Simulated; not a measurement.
(1) Predict a relaxed structure of mer-VBr3(THF)3 (C12H24Br3O3V), charge 0, triplet, at PBE-D4/def2-SVP.

## Answers

(1) 
```tsv
atom	x (Å)	y (Å)	z (Å)
Br1	-0.340	-0.714	2.392
Br2	0.706	1.261	-2.062
Br3	1.552	2.322	1.395
C4	-0.115	-2.012	-1.561
C5	-1.165	-3.107	-1.718
C6	-2.475	-2.322	-1.559
C7	-2.122	-1.339	-0.447
C8	-1.869	2.624	-0.574
C9	-3.020	3.391	0.060
C10	-2.561	3.470	1.521
C11	-1.969	2.085	1.755
C12	2.631	-1.485	1.261
C13	4.061	-1.835	0.877
C14	4.537	-0.519	0.253
C15	3.317	-0.071	-0.543
O16	-0.710	-1.064	-0.637
O17	-1.467	1.654	0.442
O18	2.162	-0.616	0.184
V19	0.342	0.512	0.309
H20	0.846	-2.350	-1.128
H21	0.098	-1.467	-2.507
H22	-1.081	-3.632	-2.690
H23	-1.066	-3.862	-0.910
H24	-2.716	-1.780	-2.497
H25	-3.342	-2.959	-1.297
H26	-2.664	-0.374	-0.493
H27	-2.246	-1.765	0.572
H28	-2.122	2.061	-1.493
H29	-1.002	3.278	-0.799
H30	-3.168	4.382	-0.413
H31	-3.971	2.823	-0.025
H32	-1.773	4.243	1.634
H33	-3.377	3.701	2.234
H34	-1.122	2.071	2.465
H35	-2.721	1.337	2.081
H36	1.933	-2.341	1.330
H37	2.579	-0.921	2.216
H38	4.659	-2.154	1.753
H39	4.081	-2.657	0.130
H40	4.764	0.222	1.048
H41	5.436	-0.626	-0.386
H42	3.195	1.026	-0.604
H43	3.287	-0.492	-1.570
```
Point group C2 (tolerance 0.1 Å). The metal has 6 neighbours: Br 2.51 Å, Br 2.51 Å, Br 2.43 Å, O 2.12 Å, O 2.14 Å, O 2.14 Å. This is one stationary point.

Single mean-field runs in def2-SVP are fitted with def2-universal-jkfit.

The PBE-D4/def2-SVP relaxation behind this (43 atoms in its input) took 44 s on one NVIDIA H100 GPU, with 4 threads of AMD EPYC 7R13. The command was `dft run in.yaml --threads 4 --pin off --events-out ev --progress --plain --max-ram 46080MiB --backend cuda --devices 0, --max-vram 37GiB`. The host and GPU were shared, so the time is rough. The program was a development build.
